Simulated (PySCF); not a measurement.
Work out the structure from these simulated measurements.

Formula: C2H8O4Si2.

| Item | Value |
| --- | --- |
| Rotational structure | rotational constants A, B, C: 5.520, 0.528, 0.489 GHz [GFN2-xTB] |
| Triplet | lowest triplet excitation (Tamm–Dancoff): 6.64 eV [TDA CAM-B3LYP/def2-SVPD] |
| UV, first state | lowest singlet excitation: 7.06 eV (176 nm, f = 0.000) [TDDFT CAM-B3LYP/def2-SVPD] |
| Dipole | 0.57 D [CAM-B3LYP/def2-SVPD] |
| NMR, other nuclei | isotropic shieldings of nuclei other than C and H, by class: 15 (1 O), 166 (1 O), 185 (1 O), 307 (1 O), 386 (1 Si), 391 (1 Si) ppm [GIAO PBE0/pcSseg-1] |
| 13C NMR | chemical shifts (computed TMS as zero) by class: 160.1 (1 C), 56.3 (1 C) ppm [GIAO PBE0/pcSseg-1] |
| 1H NMR | chemical shifts (computed TMS as zero) by class: 5.20 (3 H), 5.12 (2 H), 3.90 (3 H) ppm [GIAO PBE0/pcSseg-1] |
| UV, strongest line | among the 8 lowest singlet transitions: S7 at 8.52 eV (146 nm, f = 0.049) [TDDFT CAM-B3LYP/def2-SVPD] |
| Polarisability | 86.4 au [CAM-B3LYP/def2-SVPD] |

Gas-phase values; electronic properties from PySCF, density fitting. Levels stand in brackets. Geometry: GFN2-xTB, one conformer, isolated molecule. GFN2-xTB frequencies show an imaginary mode (39i cm⁻¹), so this geometry is no minimum at that level. NMR values are class means; diastereotopic atoms form classes of their own.

Question: What is the compound? Reason from the data.

Answer: Numbering: `[CH3:1][O:2][C:3](=[O:4])[O:5][SiH2:6][O:7][SiH3:8]`. Its formula, C2H8O4Si2, gives 1 degree of unsaturation: 0 rings and 1 π bond in the structure found. 2 carbons fall into 2 classes; from least to most shielded: carbonate carbon [C3] (160.1 ppm), methoxy carbon [C1] (56.3 ppm). Hydrogen classes from least to most shielded: 3 H on an oxygen-bound silicon, Si8 (5.20 ppm), 2 H on an oxygen-bound silicon, Si6 (5.12 ppm), 3 H on a methoxy carbon, C1 (3.90 ppm). The other shieldings belong to: 15 ppm, carbonate carbonyl oxygen [O4]; 166 ppm, oxygen singly bound to a carbonyl carbon [O5]; 185 ppm, oxygen singly bound to a carbonyl carbon [O2]; 307 ppm, siloxane oxygen [O7]; 386 ppm, oxygen-bound silicon [Si6]; 391 ppm, oxygen-bound silicon [Si8]. The optimised geometry has point group Cs and is an asymmetric top. Structure: `COC(=O)O[SiH2]O[SiH3]`. Computed isomers that give other values at the same levels: `O=C(O)CO[SiH2]O[SiH3]` (13C chemical shifts (computed TMS as zero) by class: 174.5 (1 C), 63.3 (1 C) ppm); `O[SiH2]O[SiH]1OCCO1` (13C chemical shifts (computed TMS as zero) by class: 64.6 (2 C) ppm); `O[Si@@H]1OC[C@@H](O[SiH3])O1` (13C chemical shifts (computed TMS as zero) by class: 95.2 (1 C), 75.6 (1 C) ppm). The assignments are read from this structure; whether some other isomer fits the data as well wasn't checked.

The values belong to the conformer `[CH3:1][O:2][C:3](=[O:4])[O:5][SiH2:6][O:7][SiH3:8]`: C1–O2–C3–O4 0°, O2–C3–O5–Si6 180°, C3–O5–Si6–O7 180°, O5–Si6–O7–Si8 180°.

Wall time of the runs with 16 atoms in the input: PBE0/pcSseg-1 NMR shielding (4 runs), 22 to 67 s each; TDDFT CAM-B3LYP/def2-SVPD, 2.1 min. They ran on one thread of Arm Neoverse N1 or Arm Neoverse V2. This isn't a like-for-like benchmark. The hosts were shared with other jobs, which can slow a run.
